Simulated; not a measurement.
A set of 12 reactions (redistribution), with CCSD(T)/CBS values in kJ/mol:

| reaction | ΔE |
| --- | --- |
| `C[SiH2]B(F)Cl` + `[F][Ga]([Cl])[Br]` → `FB(Cl)Br` + `C[SiH2][Ga]([F])[Cl]` | -4.9 |
| `NCO[SiH](O)F` + `BC[SiH3]` → `BC[SiH](O)F` + `NCO[SiH3]` | 23.2 |
| `[I][Al]1[CH2][CH2]1` + `[Cl][In]([Cl])[Br]` → `[Br][Al]1[CH2][CH2]1` + `[Cl][In]([Cl])[I]` | -19.9 |
| `[F][Ge]([F])([F])[SeH]` + `C[SiH](F)[GeH3]` → `[F][Ge]([F])([F])[GeH3]` + `C[SiH](F)[SeH]` | -47.6 |
| `[SiH3][O][GaH][SH]` + `NBF` → `[F][GaH][SH]` + `NBO[SiH3]` | 6.0 |
| `COB(C)N` + `[SiH3]S` → `CBOC` + `N[SiH2]S` | 47.1 |
| `NCBBr` + `F/C=C/[SiH3]` → `NCB/C=C/F` + `[SiH3]Br` | -21.3 |
| `B[SiH2]Br` + `BC(C)=C=C` → `BC(B)=C=C` + `C[SiH2]Br` | -96.3 |
| `NCBBr` + `[OH][InH2]` → `BBr` + `NC[O][InH2]` | 66.6 |
| `C=[C]([AlH2])[SiH2]S` + `C[Se][SiH2]O` → `C[Se][SiH2]S` + `C=[C]([AlH2])[SiH2]O` | 11.3 |
| `[OH][GaH][GeH3]` + `C[SiH2]NC=S` → `C[SiH2][NH][GeH3]` + `[OH][GaH][CH]=S` | 64.0 |
| `F[SiH]1[AlH][SiH2]1` + `C[O][SnH2][NH2]` → `N[Si@@H]1[AlH][Si@H]1F` + `C[O][SnH3]` | -27.8 |

Gas-phase electronic energies from the program, PBE0-D4/def2-TZVP geometries. CCSD(T)/CBS is the MP2 limit (def2-TZVPP, def2-QZVPP) plus CCSD(T) − MP2 in def2-TZVPP, frozen cores. This one scheme is used for every species. Double bonds are as drawn, so ΔE can hold a change between cis and trans. DFT in def2-TZVPP. B3LYP here is the variant with VWN-RPA as its local correlation; programs differ in this. def2 core potentials past Kr. For Br, Ga, Ge, I, In, Se, Sn outer-core shells are correlated without core-valence functions, which leaves a few kJ/mol of doubt a bond. Scalar relativity is left out up to krypton. One conformer a species, not always the lowest. Close contacts that the SMILES don't draw, and that count in the energies: S···Al 2.57 Å in `C=[C]([AlH2])[SiH2]S`; H···Al 1.93 Å in `F[SiH]1[AlH][SiH2]1`; H···Al 1.91 Å in `N[Si@@H]1[AlH][Si@H]1F`.

Q: Give the mean, mean absolute and largest difference (level minus CCSD(T)/CBS, kJ/mol) for: PBE-D4, r2SCAN-D4, B3LYP-D4, ωB97X-V, B2PLYP, PBE, r2SCAN, B3LYP, HF/def2-TZVPP, MP2/def2-TZVPP, HF/def2-QZVPP, SCS-MP2/def2-QZVPP, MP2/CBS(def2), CCSD/CBS(def2). (An estimate is asked.)

A: the program gave:
```json
{"level": "PBE-D4", "mean": "3.3", "mean absolute": "8.0", "largest": "39.5"}
{"level": "r2SCAN-D4", "mean": "2.2", "mean absolute": "5.8", "largest": "31.3"}
{"level": "B3LYP-D4", "mean": "-0.2", "mean absolute": "4.5", "largest": "22.1"}
{"level": "ωB97X-V", "mean": "0.5", "mean absolute": "3.8", "largest": "12.3"}
{"level": "B2PLYP", "mean": "-1.4", "mean absolute": "3.5", "largest": "10.1"}
{"level": "PBE", "mean": "2.4", "mean absolute": "7.9", "largest": "37.9"}
{"level": "r2SCAN", "mean": "2.0", "mean absolute": "5.8", "largest": "30.9"}
{"level": "B3LYP", "mean": "-1.7", "mean absolute": "5.2", "largest": "19.5"}
{"level": "HF/def2-TZVPP", "mean": "-3.6", "mean absolute": "8.1", "largest": "23.6"}
{"level": "MP2/def2-TZVPP", "mean": "-0.5", "mean absolute": "1.8", "largest": "-8.3"}
{"level": "HF/def2-QZVPP", "mean": "-4.0", "mean absolute": "8.3", "largest": "23.7"}
{"level": "SCS-MP2/def2-QZVPP", "mean": "-2.1", "mean absolute": "2.5", "largest": "-9.0"}
{"level": "MP2/CBS(def2)", "mean": "-1.3", "mean absolute": "2.6", "largest": "-10.1"}
{"level": "CCSD/CBS(def2)", "mean": "-0.6", "mean absolute": "1.1", "largest": "-3.5"}
```

The largest T1 diagnostic in the set is 0.017, for `[OH][InH2]` (customary mark 0.02).

CCSD(T)/CBS is a level of theory with its own doubt, and the functionals carry their triple-zeta basis error, so these figures describe this set and don't rank the functionals.

Wall times of runs on species here (4 to 13 atoms): PBE-D4/def2-TZVPP single point (47 runs), 0.45 to 7.5 s each on 2 to 4 threads; B3LYP-D4/def2-TZVPP single point (47 runs), 0.6 to 21 s each on 2 to 4 threads; wB97X-V/def2-TZVPP single point (47 runs), 1.1 to 23 s each on 2 to 4 threads; MP2/def2-QZVPP single point (41 runs), 5.5 to 39 s each on 2 to 4 threads, plus one NVIDIA H100 GPU for 2 of the runs; CCSD(T)/def2-QZVPP single point (6 runs), 5 s to 2.8 min each on 2 to 4 threads, plus one NVIDIA H100 GPU for 3 of the runs; PBE0-D4/def2-TZVP vibrational analysis (37 runs), 11 s to 3.7 min each on 2 to 4 threads, plus one NVIDIA H100 GPU for 2 of the runs. They ran on various AMD EPYC, Arm Neoverse and Intel Xeon processors (where recorded). Some hosts and some GPUs were shared, and the program was a development build.
